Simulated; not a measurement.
Values are calculated unless marked as measured or tabulated.
All-electron atom: Kr XIII in [Ne] 3s2 3p4 3d6 4f2 (not the ground configuration). Level of theory: scalar-relativistic Kohn-Sham, BP86, spin-polarised, spherical densities, point nucleus; open shells are filled with parallel spins first (a radial shooting solver on a logarithmic mesh with Libxc functionals).

Unscreened Slater integrals over Kohn-Sham orbitals (eV). They are taken over the spin-up orbitals. Empty in this configuration: 4s.

F0(4f,4f): 20.677
F2(4f,4f): 11.105
F4(4f,4f): 7.2923
F6(4f,4f): 5.3517
F0(4f,3d): 25.881
F2(4f,3d): 7.2427
F4(4f,3d): 3.6126
G1(4f,3d): 5.7244
G3(4f,3d): 3.3683
G5(4f,3d): 2.3304
F0(4f,3p): 25.819
F2(4f,3p): 7.9864
G2(4f,3p): 4.7730
G4(4f,3p): 3.1504
F0(4f,3s): 25.837
G3(4f,3s): 3.7726
F0(4f,4s): 21.501
G3(4f,4s): 8.3056
F0(3d,3d): 52.998
F2(3d,3d): 26.600
F4(3d,3d): 17.016
F0(3d,3p): 50.815
F2(3d,3p): 24.764
G1(3d,3p): 28.500
G3(3d,3p): 18.349
F0(3d,3s): 50.638
G2(3d,3s): 21.724
F0(3d,4s): 28.400
G2(3d,4s): 2.6754
F0(3p,3p): 49.560
F2(3p,3p): 25.062
F0(3p,3s): 49.370
G1(3p,3s): 32.561
F0(3p,4s): 28.141
G1(3p,4s): 2.6726
F0(3s,3s): 49.262
F0(3s,4s): 28.108
G0(3s,4s): 2.0039
F0(4s,4s): 22.620

Derived for the open shells (J is the average intra-shell exchange parameter used in DFT+U). 3p: J = F2/5 = 5.012 eV; in LS coupling 1D lies 6 F2/25 = 6.015 eV above 3P. 3d: Racah B = F2/49 - 5 F4/441 = 0.3499 eV, C = 35 F4/441 = 1.351 eV, C/B = 3.86, F4/F2 = 0.640, J = (F2 + F4)/14 = 3.115 eV. 4f: F4/F2 = 0.657, F6/F2 = 0.482, J = (286 F2 + 195 F4 + 250 F6)/6435 = 0.9224 eV.

Timing: the calculation behind this needed 0.24 s of wall time on one thread (processor not recorded).
